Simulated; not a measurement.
Reactions of CH$_{6}$OSn, SMILES `O[CH2][SnH3]`.

Gas-phase electronic energies from the program, PBE0-D4/def2-TZVP geometries. CCSD(T)/CBS is the MP2 limit (def2-TZVPP, def2-QZVPP) plus CCSD(T) − MP2 in def2-TZVPP, frozen cores. This one scheme is used for every species, atoms too. Double bonds are as drawn, so ΔE can hold a change between cis and trans. DFT in def2-TZVPP. B3LYP here is the variant with VWN-RPA as its local correlation; programs differ in this. Open shells (•) are unrestricted, without spin–orbit coupling. Spin–orbit coupling would lower the free atoms: a little for C, O; strongly for Sn. def2 core potentials past Kr. Bonds to Ge, Sn are less sure, by a few kJ/mol each and by 10 to 20 or more in all where they break to atoms, as the def2 sets lack core-valence functions. Scalar relativity is left out up to krypton. Each species was taken in one conformer, which may not be the lowest.

| reaction | CCSD(T)/CBS(def2) (eV) |
| --- | --- |
| `O[CH2][SnH3]` → C• + 6 H• + O• + Sn• | 28.43 |
| `O[CH2][SnH3]` + `[OH][Ge]([OH])([Cl])[Cl]` → `O[CH2][SnH2][OH]` + `[OH][GeH]([Cl])[Cl]` | 0.09 |
| `O[CH2][SnH3]` + `NBF` → `FBN[CH2][SnH3]` + H₂O | ? |
| `O[CH2][SnH3]` + `C#CF` → `[F][SnH3]` + `C#CCO` | -2.20 |
| `O[CH2][SnH3]` + `[SiH3]S` → `OCS[SiH3]` + `[SnH4]` | 0.09 |
| `O[CH2][SnH3]` + `C=CNCC` → `CC[NH][SnH3]` + `C=CCO` | -0.41 |
| `O[CH2][SnH3]` → `C[O][SnH3]` | ? |
| `O[CH2][SnH3]` + `O/C=C(/F)Cl` → `O[CH2][SnH2][Cl]` + `O/C=C\F` | -1.80 |
| `O[CH2][SnH3]` + `C[SiH2]O` → `C[SiH](O)[SnH3]` + CH₃OH | ? |
| `O[CH2][SnH3]` + `NB[S][GeH3]` → `N[BH][SnH3]` + `OC[S][GeH3]` | 0.78 |

(1) Fill in the missing values. (Best estimate.)

Largest T1 diagnostic: 0.014, for `N[BH][SnH3]`.

## Answers

(1) The calculation gave: `O[CH2][SnH3]` + `NBF` → `FBN[CH2][SnH3]` + H₂O: -0.35 eV; `O[CH2][SnH3]` → `C[O][SnH3]`: -0.51 eV; `O[CH2][SnH3]` + `C[SiH2]O` → `C[SiH](O)[SnH3]` + CH₃OH: -0.56 eV.

Wall-clock times of runs on species here (3 to 14 atoms): PBE0-D4/def2-TZVPP single point (26 runs), 0.2 to 6.5 s each on 2 to 4 threads, plus one NVIDIA H100 GPU for one of the runs; PBE0-D4/def2-TZVP vibrational analysis (21 runs), 0.8 s to 3.5 min each on 2 to 4 threads. They ran on various AMD EPYC, Arm Neoverse and Intel Xeon processors (where recorded). Some hosts and some GPUs were shared, so the times are rough. The program was a development build.
